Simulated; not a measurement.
Gas-phase electronic energies from the program, PBE0-D4/def2-TZVP geometries. CCSD(T)/CBS adds triple-zeta CCSD(T) − MP2 to the extrapolated MP2 energy (def2 sets, frozen cores). This one scheme is used for every species. Functionals use def2-TZVPP. B3LYP here is the variant with VWN-RPA as its local correlation; programs differ in this. HSE06 is defined as in plane-wave codes. One conformer a species, not always the lowest.

Reaction (hydrogenolysis of the Al–B bond): `[CH3][AlH][BH]O` + H₂ → `[CH3][AlH2]` + `BO`

`[CH3][AlH][BH]O`:

Cartesian coordinates in Å:
```
C -1.366 -0.889 -0.441
Al 0.584 -0.652 -0.442
B 1.478 1.070 0.536
O 0.723 2.002 1.170
H -1.633 -1.834 0.046
H -1.929 -0.094 0.056
H -1.742 -0.964 -1.468
H 1.446 -1.773 -1.181
H 2.659 1.307 0.581
H -0.221 1.826 1.143
```

H₂:

Cartesian coordinates in Å:
```
H -0.143 0.037 -0.343
H 0.143 -0.037 0.343
```

`[CH3][AlH2]`:

```xyz
7

C    -0.876    0.140    0.122
Al    1.028   -0.196   -0.137
H    -1.206   -0.080    1.141
H    -1.088    1.202   -0.055
H    -1.499   -0.424   -0.576
H     2.046   -0.073    1.079
H     1.595   -0.569   -1.575
```

`BO`:

Cartesian coordinates in Å:
```
B 0.275 -0.312 -0.065
O -0.873 0.253 0.358
H 0.397 -1.488 0.119
H 1.123 0.350 -0.599
H -0.921 1.197 0.187
```

| level | ΔE (kJ/mol) | difference from CCSD(T)/CBS |
| --- | --- | --- |
| LDA (SPW92) | -55.5 | 7.5 |
| PBE-D4 | -52.6 | 10.4 |
| revPBE-D4 | -51.5 | 11.5 |
| BLYP-D4 | -60.7 | 2.3 |
| r2SCAN-D4 | -61.6 | 1.4 |
| B97M-V | -80.0 | -17.0 |
| PBE0-D4 | -60.1 | 2.9 |
| B3LYP-D4 | -66.5 | -3.5 |
| r2SCANh-D4 | -63.6 | -0.6 |
| r2SCAN0-D4 | -66.5 | -3.5 |
| HSE06-D4 | -60.1 | 2.9 |
| CAM-B3LYP-D4 | -71.7 | -8.7 |
| ωB97X-V | -66.4 | -3.4 |
| ωB97M-V | -68.1 | -5.1 |
| B2PLYP | -71.2 | -8.2 |
| PBE-QIDH | -67.5 | -4.5 |
| PBE | -56.3 | 6.7 |
| BLYP | -67.7 | -4.7 |
| PBE0 | -63.5 | -0.5 |
| B3LYP | -72.4 | -9.4 |
| r2SCANh | -64.8 | -1.8 |
| r2SCAN0 | -67.8 | -4.8 |
| HSE06 | -63.4 | -0.4 |
| BHLYP | -80.6 | -17.6 |
| CAM-B3LYP | -75.3 | -12.3 |
| LC-ωPBE | -67.4 | -4.4 |
| HF/def2-SVP | -100.1 | -37.1 |
| MP2/def2-SVP | -77.9 | -14.9 |
| CCSD/def2-SVP | -78.9 | -15.9 |
| CCSD(T)/def2-SVP | -75.2 | -12.2 |
| MP2/def2-TZVPP | -67.5 | -4.5 |
| SCS-MP2/def2-TZVPP | -71.5 | -8.5 |
| CCSD/def2-TZVPP | -69.7 | -6.7 |
| CCSD(T)/def2-TZVPP | -64.6 | -1.6 |
| HF/def2-QZVPP | -94.5 | -31.5 |
| MP2/def2-QZVPP | -66.6 | -3.6 |
| SCS-MP2/def2-QZVPP | -70.6 | -7.6 |
| HF/CBS(def2) | -94.6 | -31.6 |
| MP2/CBS(def2) | -65.8 | -2.8 |
| CCSD/CBS(def2) | -68.1 | -5.1 |
| CCSD(T)/CBS | -63.0 | 0 |

Largest T1 diagnostic among the species: 0.014.

In def2-TZVPP, CCSD(T) changes the Hartree–Fock value by +29.7 kJ/mol (the triples alone add +5.1 kJ/mol) and MP2 changes it by +26.9 kJ/mol. Leaving LDA and LC-ωPBE aside and taking each functional with its dispersion term where it has one, the values spread over 28.5 kJ/mol, from B97M-V to revPBE-D4. From BLYP to BHLYP (50 % exact exchange), in def2-TZVPP and without D4, ΔE moves by −12.9 kJ/mol.

CCSD(T)/CBS has its own doubt, a few kJ/mol and more with outer-core shells, so smaller differences from it don't rank the levels.

Wall times of runs on species here (2 to 10 atoms): CCSD(T)/def2-SVP single point (4 runs), 0.1 to 3.4 s each; CAM-B3LYP-D4/def2-TZVPP single point (4 runs), 0.1 to 3.8 s each; r2SCAN0-D4/def2-TZVPP single point (4 runs), 0.15 to 6 s each; wB97X-V/def2-TZVPP single point (4 runs), 0.15 to 9 s each; PBE0-D4/def2-TZVP relaxation (4 runs), 0.15 s to 4.4 min each; CCSD(T)/def2-QZVPP single point (3 runs), 0.15 s to 6.2 min each. They ran on 2 threads of Arm Neoverse V1 (where recorded). Some hosts were shared, so the times are rough. The program was a development build.
